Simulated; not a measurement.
The numbers below are computed, except where a source is named.
Species: the molybdenum ion Mo3+. Configuration: [Kr] 4d3. Code: a radial shooting solver on a logarithmic mesh with Libxc functionals. Model: scalar-relativistic Kohn-Sham, RPBE, spin-polarised, spherical densities, point nucleus; open shells are filled with parallel spins first (spin-orbit coupling, left out, can overturn this in heavy ions).

Local quantities along the radius. ELF = 1/(1 + alpha^2) is the electron localisation function; alpha = (tau - tau_W)/tau_unif compares the Pauli kinetic energy density with that of the uniform gas (summed over spins). tau is taken from the large components.

r (bohr)    ELF    alpha
0.001821  1.000  0.02163
0.002087  1.000  0.02193
0.00241   1.000  0.02241
0.002783  0.999  0.02309
0.003189  0.999  0.02395
0.003683  0.999  0.02514
0.004219  0.999  0.02659
0.004873  0.999  0.02855
0.005627  0.999  0.03108
0.006447  0.999  0.03415
0.007445  0.999  0.03837
0.00853   0.998  0.04359
0.009851  0.997  0.05098
0.01138   0.996  0.06110
0.01303   0.995  0.07437
0.01505   0.991  0.09437
0.01725   0.985   0.1219
0.01992   0.973   0.1657
0.023     0.948   0.2336
0.02635   0.900   0.3335
0.03044   0.801   0.4977
0.03487   0.654   0.7275
0.04027   0.477    1.047
0.04651   0.350    1.362
0.05328   0.307    1.502
0.06154   0.344    1.380
0.0705    0.450    1.105
0.08142   0.597   0.8211
0.09403   0.714   0.6332
0.1077    0.767   0.5514
0.1244    0.759   0.5634
0.1437    0.669   0.7030
0.1646    0.500   0.9994
0.1901    0.328    1.430
0.2178    0.283    1.590
0.2515    0.381    1.274
0.2905    0.573   0.8630
0.3328    0.715   0.6319
0.3844    0.776   0.5374
0.4404    0.762   0.5583
0.5086    0.651   0.7314
0.5873    0.409    1.203
0.6729    0.216    1.906
0.7771    0.213    1.920
0.8903    0.425    1.164
1.028     0.695   0.6626
1.188     0.786   0.5211
1.361     0.768   0.5491
1.571     0.673   0.6963
1.8       0.518   0.9643
2.079     0.323    1.446
2.401     0.165    2.247
2.751     0.076    3.495
3.177     0.029    5.819
3.64      0.009    10.22
4.203     0.002    21.49
4.854     0.000    54.67
5.561     0.000    161.3

On this mesh the ELF has minima near r = 0.053, 0.22, 0.78 bohr, which separate the shells, and maxima near 0.11 (0.77), 0.38 (0.78), 1.2 (0.79).

Time and hardware: the calculation behind this took 0.27 s of wall time on one thread (processor not recorded).
